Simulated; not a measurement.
Results of a calculation; reference values are marked as such.
Problem. These are the eigenvalues of the occupied orbitals of an atom or ion with whole-number occupations (hartree). Code: a radial shooting solver on a logarithmic mesh with Libxc functionals. Model: scalar-relativistic Kohn-Sham, BLYP, spin-polarised, spherical densities, finite nucleus; Fermi nuclear charge, rms radius of each element as measured or else 0.836 A^(1/3) + 0.57 fm.

orbital  eigenvalue
1s up     -5673.673
1s down   -5673.542
2s up     -1235.231
2s down   -1235.157
2p up     -1016.425
2p down   -1016.319
3s up     -434.0456
3s down   -433.9360
3p up     -373.8568
3p down   -373.7351
3d up     -331.6735
3d down   -331.5603
4s up     -211.1036
4s down   -210.6008
4p up     -188.7398
4p down   -188.2235

Which element is it, and in what charge state? The configuration may be excited. Open shells, if any, are filled with parallel spins first.

Solution. Z = 102, nobelium, charge +68: No68+ in [Ar] 3d10 4s2 4p4. The list shows which subshells hold electrons but not how many an open one holds; the 1s level, -5673.7 hartree, gives Z - s = 106.5 by -(Z - s)^2/2, which with screening and relativity narrows Z to a few neighbours, and the depths of the outer levels then fix element, charge and occupations together.

Run time: the run behind this took 0.22 s on one thread (processor not recorded).
